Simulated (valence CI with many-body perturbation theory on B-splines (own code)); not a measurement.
Values are calculated unless marked as measured or tabulated.
# Energy levels of No²⁰⁺

Method: valence CI with perturbative core correlation (CI+MBPT): four valence electrons over a frozen Dirac-Fock core [Xe] 4f14 5d10, radial functions for each j: 8 s, 8 p, 9 d, 9 f, 6 g, 3 h, 2 i, with the one-electron correlation potential Σ1 (screened to all orders), the two-electron term Σ2, the three-electron term Σ3, Breit, model QED; selected single and double excitations, second order for the rest, scaled by the run's own slope (own B-spline code, finite nucleus).

No measured levels were compared; by estimate terms of the open shell hold to a few per cent of their energy, and close levels can change places; configurations with another count of f electrons can be misplaced by thousands of cm⁻¹. Core correlation moves these levels by up to 16000 cm⁻¹, and in measured spectra 5 to 20 % of such shifts remained as error; rates that hang on mixing are uncertain with them.

Levels 1 to 45 of 69, with energies above the lowest level, (5f5/2^2 6s^2) J=4. "Leading %" is the weight of the configuration and term that name the level; weights of strongly mixed levels are sums over their largest components and can fall short. In the jj column 3d3/2^4 stands for four electrons in 3d with j = 3/2.

```csv
No.,Configuration,Term,J,E (cm⁻¹),Leading %,g,Second component,Leading jj
1,5f²6s²,³H,4,0.0,82,0.836,15 % 5f²6s² ¹G,5f5/2^2 6s^2 (98 %)
2,5f²6s²,³F,2,10928,75,0.755,21 % 5f²6s² ¹D,5f5/2^2 6s^2 (93 %)
3,5f²6s²,³H,5,29057,99,1.031,,5f5/2 5f7/2 6s^2 (99 %)
4,5f²6s²,¹G,4,35557,44,1.072,40 % 5f²6s² ³F,5f5/2 5f7/2 6s^2 (98 %)
5,5f²6s²,³F,3,35822,99,1.082,,5f5/2 5f7/2 6s^2 (99 %)
6,5f²6s²,³P,0,42510,82,,17 % 5f²6s² ¹S,5f5/2^2 6s^2 (90 %)
7,5f²6s²,³H,6,48144,68,1.112,32 % 5f²6s² ¹I,5f5/2 5f7/2 6s^2 (69 %)
8,5f²6s²,³P,2,52907,44,1.158,36 % 5f²6s² ¹D,5f5/2 5f7/2 6s^2 (90 %)
9,5f²6s²,³P,1,61093,99,1.499,,5f5/2 5f7/2 6s^2 (99 %)
10,5f²6s²,³F,4,67806,57,1.137,39 % 5f²6s² ¹G,5f7/2^2 6s^2 (99 %)
11,5f²6s²,¹I,6,71448,68,1.051,32 % 5f²6s² ³H,5f7/2^2 6s^2 (69 %)
12,5f²6s²,³P,2,86309,53,1.247,41 % 5f²6s² ¹D,5f7/2^2 6s^2 (95 %)
13,5f6s²6p,³G,3,123950,71,0.827,20 % 5f6s²6p ¹F,5f5/2 6s^2 6p1/2 (99 %)
14,5f²6s²,¹S,0,124600,81,,17 % 5f²6s² ³P,5f7/2^2 6s^2 (90 %)
15,5f6s²6p,³F,2,135290,48,0.874,29 % 5f6s²6p ¹D,5f5/2 6s^2 6p1/2 (98 %)
16,5f³6s,⁵I°,4,135610,77,0.649,20 % 5f³6s ³H°,5f5/2^3 6s (88 %)
17,5f³6s,⁵I°,5,144750,58,0.933,18 % 5f³6s ³H°,5f5/2^3 6s (76 %)
18,5f³6s,⁵F°,1,157210,57,0.286,33 % 5f³6s ³D°,5f5/2^3 6s (84 %)
19,5f6s²6p,³D,3,160150,51,1.192,32 % 5f6s²6p ³F,5f7/2 6s^2 6p1/2 (99 %)
20,5f³6s,⁵F°,2,161070,37,1.165,25 % 5f³6s ³D°,5f5/2^3 6s (82 %)
21,5f³6s,⁵I°,6,164310,83,1.071,7 % 5f³6s ³I°,5f5/2^2 5f7/2 6s (87 %)
22,5f6s²6p,³G,4,164720,42,1.087,30 % 5f6s²6p ¹G,5f7/2 6s^2 6p1/2 (98 %)
23,5f³6s,⁵G°,2,168570,67,0.516,19 % 5f³6s ³F°,5f5/2^3 6s (79 %)
24,5f³6s,⁵I°,5,170190,36,0.975,24 % 5f³6s ³I°,5f5/2^2 5f7/2 6s (72 %)
25,5f³6s,⁵G°,3,173370,34,1.080,27 % 5f³6s ⁵F°,5f5/2^3 6s (64 %)
26,5f³6s,³G°,4,177600,32,0.991,22 % 5f³6s ³H°,5f5/2^2 5f7/2 6s (88 %)
27,5f³6s,⁵S°,2,178290,39,1.452,33 % 5f³6s ⁵F°,5f5/2^2 5f7/2 6s (91 %)
28,5f³6s,⁵I°,7,178540,74,1.141,17 % 5f³6s ³K°,5f5/2^2 5f7/2 6s (57 %)
29,5f³6s,⁵F°,3,179680,45,1.072,32 % 5f³6s ⁵G°,5f5/2^2 5f7/2 6s (91 %)
30,5f³6s,³I°,5,182380,45,1.058,23 % 5f³6s ³G°,5f5/2^2 5f7/2 6s (98 %)
31,5f³6s,⁵F°,4,187660,53,1.186,12 % 5f³6s ¹G°,5f5/2^2 5f7/2 6s (75 %)
32,5f³6s,³K°,6,189060,53,0.947,35 % 5f³6s ³I°,5f5/2^2 5f7/2 6s (94 %)
33,5f³6s,⁵F°,1,189130,26,1.044,24 % 5f³6s ³P°,5f5/2^2 5f7/2 6s (84 %)
34,5f³6s,⁵I°,8,189690,54,1.178,35 % 5f³6s ³K°,5f5/2^2 5f7/2 6s (55 %)
35,5f³6s,³F°,2,190630,25,1.137,20 % 5f³6s ⁵S°,5f5/2^2 5f7/2 6s (75 %)
36,5f³6s,⁵G°,4,191380,58,1.070,12 % 5f³6s ¹G°,5f5/2^2 5f7/2 6s (83 %)
37,5f³6s,³G°,3,193010,54,0.979,11 % 5f³6s ³F°,5f5/2^2 5f7/2 6s (82 %)
38,5f³6s,⁵D°,0,196300,66,,34 % 5f³6s ³P°,5f5/2^2 5f7/2 6s (99 %)
39,5f³6s,³D°,3,197030,25,1.134,19 % 5f³6s ⁵G°,5f5/2^2 5f7/2 6s (79 %)
40,5f³6s,⁵G°,5,198460,33,1.212,29 % 5f³6s ⁵F°,5f5/2^2 5f7/2 6s (56 %)
41,5f³6s,³H°,6,199560,37,1.167,34 % 5f³6s ⁵G°,5f5/2^2 5f7/2 6s (69 %)
42,5f³6s,³L°,7,200190,42,0.979,29 % 5f³6s ³K°,5f5/2^2 5f7/2 6s (82 %)
43,5f³6s,⁵D°,2,200350,45,1.140,31 % 5f³6s ³F°,5f5/2^2 5f7/2 6s (96 %)
44,5f³6s,⁵D°,1,201220,46,1.316,19 % 5f³6s ¹P°,5f5/2^2 5f7/2 6s (96 %)
45,5f³6s,¹K°,7,205670,39,1.050,26 % 5f³6s ³K°,5f5/2^2 5f7/2 6s (52 %)
```

Where two levels of one J and parity lie close, their mixing, g and order are uncertain.

The ionisation energy to 5f6s² ²F°5/2 of the next ion comes out as 433.06 eV (NIST: 448 ± 22 eV (theoretical)). All 69 levels together are meant to be complete up to 232300 cm⁻¹.

The run behind this took 7.6 min of wall time on one thread of Intel Xeon at 2.3 GHz. The host was shared with other jobs, which can slow a run.
